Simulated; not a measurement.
Consider the ligand exchange at a Zn–C bond: `CO[CH2][ZnH]` + CH₃NH₂ → `C[NH][ZnH]` + `COC`.

Calculated with an electronic-structure code (gas phase, PBE0-D4/def2-TZVP geometries, no zero-point term in ΔE). CCSD(T)/CBS is the MP2 limit (def2-TZVPP, def2-QZVPP) plus CCSD(T) − MP2 in def2-TZVPP, frozen cores. Functionals use def2-TZVPP. Scalar relativity is left out up to krypton. One conformer a species, not always the lowest.

```csv
level,ΔE (kcal/mol)
r2SCAN0-D4,-11.4
BHLYP-D4,-11.5
ωB97X-V,-11.1
CCSD/def2-TZVPP,-11.3
```

Q: What does CCSD(T)/CBS give? (An estimate is asked.)

A: Computed: -11.2 kcal/mol. The listed levels differ from it by -0.2, -0.3, 0.1, -0.1 kcal/mol.

Q: What do rigid-rotor, harmonic-oscillator terms from PBE0-D4/def2-TZVP frequencies (298.15 K, 1 bar) make of the CCSD(T)/CBS value? (Best estimate.)

A: Computed: ΔZPE = 0.0 kcal/mol, ΔH = -11.1 kcal/mol, ΔS = 3 J/(mol·K), ΔG = -11.3 kcal/mol.

Largest T1 diagnostic among the species: 0.015.

Leaving LDA and LC-ωPBE aside and taking each functional with its dispersion term where it has one, the values, not all of them listed here, spread over 1.7 kcal/mol, from B2PLYP to revPBE-D4. LDA lies −1.2 kcal/mol from PBE without D4. At CCSD(T), def2-SVP lies +0.7 kcal/mol from the extrapolated value and def2-TZVPP −0.0 kcal/mol.

Wall-clock times of runs on species here (7 to 10 atoms): CCSD(T)/def2-SVP single point (2 runs), 0.6 to 0.8 s each; PBE0-D4/def2-TZVP vibrational analysis (4 runs), 25 to 98 s each. They ran on 2 to 4 threads of various Arm Neoverse and Intel Xeon processors (where recorded). Some hosts were shared, so the times are rough. The program was a development build.
